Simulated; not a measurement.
**Nudged elastic band run: FGeH4**

Input:

```yaml
crystal:
  periodic: [false, false, false]
  atoms:
    - { symbol: Ge, position_ang: [-0.001274, 0.0, -0.341241] }
    - { symbol: F, position_ang: [0.001268, 0.0, 1.400875] }
    - { symbol: H, position_ang: [1.470222, 0.0, -0.769799] }
    - { symbol: H, position_ang: [-0.734186, 1.275986, -0.770802] }
    - { symbol: H, position_ang: [-0.734186, -1.275986, -0.770802] }
    - { symbol: H, position_ang: [-0.000245, 0.0, 4.783168] }
magnetization:
  spin_polarized: true
  initial_magnetization: 1
basis:
  gaussian: { orbitals: def2-TZVP }
hamiltonian:
  xc: pbe0
neb:
  order_check: false
  images: 9
  f_tol: 0.05
  max_iterations: 60
  spring: { min: 2.0, max: 10.0 }
  final_atoms:
    - { symbol: Ge, position_ang: [0.00198305, 0.0, -0.63894934] }
    - { symbol: F, position_ang: [-0.01146716, 0.0, 3.30435805] }
    - { symbol: H, position_ang: [1.46555173, 0.0, -1.11921806] }
    - { symbol: H, position_ang: [-0.72960543, 1.267406, -1.11964449] }
    - { symbol: H, position_ang: [-0.72960543, -1.267406, -1.11964449] }
    - { symbol: H, position_ang: [0.00474224, 0.0, 4.22449733] }
  initial_path:
    images:
      - { positions_ang: [[-0.001274, 0.0, -0.341241], [0.001268, 0.0, 1.400875], [1.470222, 0.0, -0.769799], [-0.734186, 1.275986, -0.770802], [-0.734186, -1.275986, -0.770802], [-0.000245, 0.0, 4.783168]] }
      - { positions_ang: [[-0.00102209, 0.0, -0.27299283], [0.00102088, 0.0, 1.50669997], [1.4684922, 0.0, -0.71908633], [-0.7333542, 1.2737488, -0.71987809], [-0.7333542, -1.2737488, -0.71987809], [-0.00018359, 0.0, 4.45653437]] }
      - { positions_ang: [[-0.00077019, 0.0, -0.20474466], [0.00077377, 0.0, 1.61252494], [1.4667624, 0.0, -0.66837367], [-0.7325224, 1.2715116, -0.66895417], [-0.7325224, -1.2715116, -0.66895417], [-0.00012218, 0.0, 4.12990074]] }
      - { positions_ang: [[-0.00051828, 0.0, -0.1364965], [0.00052665, 0.0, 1.7183499], [1.4650326, 0.0, -0.617661], [-0.7316906, 1.2692744, -0.61803026], [-0.7316906, -1.2692744, -0.61803026], [-6.077e-05, 0.0, 3.8032671]] }
      - { positions_ang: [[-0.00026637, 0.0, -0.06824833], [0.00027953, 0.0, 1.82417487], [1.4633028, 0.0, -0.56694833], [-0.7308588, 1.2670372, -0.56710634], [-0.7308588, -1.2670372, -0.56710634], [6.4e-07, 0.0, 3.47663347]] }
      - { positions_ang: [[-1.446e-05, 0.0, -1.6e-07], [3.242e-05, 0.0, 1.92999984], [1.461573, 0.0, -0.51623566], [-0.730027, 1.2648, -0.51618243], [-0.730027, -1.2648, -0.51618243], [6.205e-05, 0.0, 3.14999984]] }
      - { positions_ang: [[0.00038504, 0.0, -0.12779], [-0.0022675, 0.0, 2.20487148], [1.46236874, 0.0, -0.63683214], [-0.72994269, 1.2653212, -0.63687484], [-0.72994269, -1.2653212, -0.63687484], [0.00099809, 0.0, 3.36489934]] }
      - { positions_ang: [[0.00078454, 0.0, -0.25557983], [-0.00456741, 0.0, 2.47974312], [1.46316449, 0.0, -0.75742862], [-0.72985837, 1.2658424, -0.75756725], [-0.72985837, -1.2658424, -0.75756725], [0.00193413, 0.0, 3.57979884]] }
      - { positions_ang: [[0.00118405, 0.0, -0.38336967], [-0.00686733, 0.0, 2.75461476], [1.46396024, 0.0, -0.8780251], [-0.72977406, 1.2663636, -0.87825967], [-0.72977406, -1.2663636, -0.87825967], [0.00287016, 0.0, 3.79469833]] }
      - { positions_ang: [[0.00158355, 0.0, -0.5111595], [-0.00916725, 0.0, 3.02948641], [1.46475598, 0.0, -0.99862158], [-0.72968974, 1.2668848, -0.99895208], [-0.72968974, -1.2668848, -0.99895208], [0.0038062, 0.0, 4.00959783]] }
      - { positions_ang: [[0.00198305, 0.0, -0.63894934], [-0.01146716, 0.0, 3.30435805], [1.46555173, 0.0, -1.11921806], [-0.72960543, 1.267406, -1.11964449], [-0.72960543, -1.267406, -1.11964449], [0.00474224, 0.0, 4.22449733]] }
```

Run as:

```bash
$ dft run input.yaml --threads 4 --pin off --max-ram 5120MiB --backend cpu --events-out ev --progress --plain --runs-dir out
```

Output, in part (warnings, iteration lines, the closing report on the highest movable image, with atoms numbered from 0):

```
NEB end point (image 0): max|allowed force component| = 1.584e-2 eV/Å (the criterion of neb.relax_end_points is 1.000e-2)
NEB end point (image 10): max|allowed force component| = 9.612e-4 eV/Å (the criterion of neb.relax_end_points is 1.000e-2)
NEB iter   1: max|band force component| = 6.805e0 eV/Å  barrier→ = 0.9387 eV  barrier← = 1.3912 eV  Δτ_max = 0.2000 Å  (335 SCF iters)
NEB iter   2: max|band force component| = 4.202e0 eV/Å  barrier→ = 0.9385 eV  barrier← = 1.3910 eV  Δτ_max = 0.2000 Å  (293 SCF iters)
NEB iter   3: max|band force component| = 3.745e0 eV/Å  barrier→ = 0.9038 eV  barrier← = 1.3563 eV  Δτ_max = 0.1000 Å  (285 SCF iters)
NEB iter   4: max|band force component| = 8.287e-1 eV/Å  barrier→ = 0.9056 eV  barrier← = 1.3581 eV  Δτ_max = 0.1348 Å  (284 SCF iters)
NEB iter   5: max|band force component| = 4.123e-1 eV/Å  barrier→ = 0.9038 eV  barrier← = 1.3563 eV  CI = image 5  Δτ_max = 0.0299 Å  (283 SCF iters)
NEB iter   6: max|band force component| = 2.552e-2 eV/Å  barrier→ = 0.9070 eV  barrier← = 1.3595 eV  CI = image 5  Δτ_max = 0.0000 Å  (531 SCF iters)
Total energy: -59288.76096310 eV, -2178.8217780282 hartree
Atom 0 at     0.000297     0.000000    -0.056899 Å, force     0.000062     0.000000    -0.000529 eV/Å
Atom 1 at     0.000074    -0.000000     1.901137 Å, force     0.000030    -0.000000    -0.010029 eV/Å
Atom 2 at     1.473117    -0.000000    -0.475209 Å, force     0.001157     0.000000     0.000348 eV/Å
Atom 3 at    -0.736013     1.275451    -0.475517 Å, force    -0.000608     0.001032     0.000363 eV/Å
Atom 4 at    -0.736013    -1.275451    -0.475517 Å, force    -0.000608    -0.001032     0.000363 eV/Å
Atom 5 at     0.000137     0.000000     3.113403 Å, force    -0.000033     0.000000     0.009483 eV/Å
Dipole moment:     0.000038     0.000000    -0.311867 e Å
```

It converged. Another band between the same ends (9 images) ends at a top of the same energy, where a vibrational analysis finds 1 clearly imaginary mode.

Final band (atoms are numbered from 1 in the order of the input):

| image | path coordinate (Å) | energy (kJ/mol) | Ge1–F2 (Å) | F2–H6 (Å) |
| --- | --- | --- | --- | --- |
| 0 | 0.00 | 0.0 | 1.74 | 3.38 |
| 1 | 0.72 | 1.1 | 1.74 | 2.60 |
| 2 | 1.24 | 9.8 | 1.74 | 2.04 |
| 3 | 1.56 | 30.1 | 1.75 | 1.69 |
| 4 | 1.75 | 62.5 | 1.82 | 1.42 |
| 5 | 1.90 | 87.5 | 1.96 | 1.21 |
| 6 | 2.05 | 54.7 | 2.12 | 1.03 |
| 7 | 2.25 | 8.9 | 2.38 | 0.93 |
| 8 | 2.76 | -27.3 | 2.75 | 0.92 |
| 9 | 3.48 | -42.0 | 3.32 | 0.92 |
| 10 | 4.20 | -43.7 | 3.94 | 0.92 |

Time of the run: 57 s on 4 threads of Arm Neoverse V2 (shared host), peak memory 0.22 GiB.
